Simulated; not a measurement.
All-electron atom: the iron ion Fe5+ in [Ar] 3d2 4p1 (not the ground configuration). Method: scalar-relativistic Kohn-Sham, PBEsol, spin-polarised, spherical densities, finite nucleus; open shells are filled with parallel spins first; Fermi nuclear charge, rms radius 3.7377 fm; computed with a radial shooting solver on a logarithmic mesh with Libxc functionals.

Unscreened Slater integrals over Kohn-Sham orbitals (hartree). They are taken over the spin-up orbitals.

\begin{tabular}{lr}
integral & value \\ \hline
F0(4p,4p) & 0.44046 \\
F2(4p,4p) & 0.23523 \\
F0(4p,3d) & 0.55729 \\
F2(4p,3d) & 0.15045 \\
G1(4p,3d) & 0.052958 \\
G3(4p,3d) & 0.050892 \\
F0(4p,3p) & 0.56025 \\
F2(4p,3p) & 0.14571 \\
G0(4p,3p) & 0.039025 \\
G2(4p,3p) & 0.046889 \\
F0(4p,3s) & 0.56204 \\
G1(4p,3s) & 0.044696 \\
F0(3d,3d) & 1.0998 \\
F2(3d,3d) & 0.53634 \\
F4(3d,3d) & 0.33959 \\
F0(3d,3p) & 1.1102 \\
F2(3d,3p) & 0.54168 \\
G1(3d,3p) & 0.65664 \\
G3(3d,3p) & 0.40945 \\
F0(3d,3s) & 1.1255 \\
G2(3d,3s) & 0.50704 \\
F0(3p,3p) & 1.1308 \\
F2(3p,3p) & 0.57103 \\
F0(3p,3s) & 1.1455 \\
G1(3p,3s) & 0.76150 \\
F0(3s,3s) & 1.1618 \\
\end{tabular}

Derived for the open shells (J is the average intra-shell exchange parameter used in DFT+U). 3d: Racah B = F2/49 - 5 F4/441 = 0.007095 hartree, C = 35 F4/441 = 0.02695 hartree, C/B = 3.80, F4/F2 = 0.633, J = (F2 + F4)/14 = 0.06257 hartree. 4p: J = F2/5 = 0.04705 hartree.

Time and hardware: the calculation behind this took 0.09 s on one thread (processor not recorded).
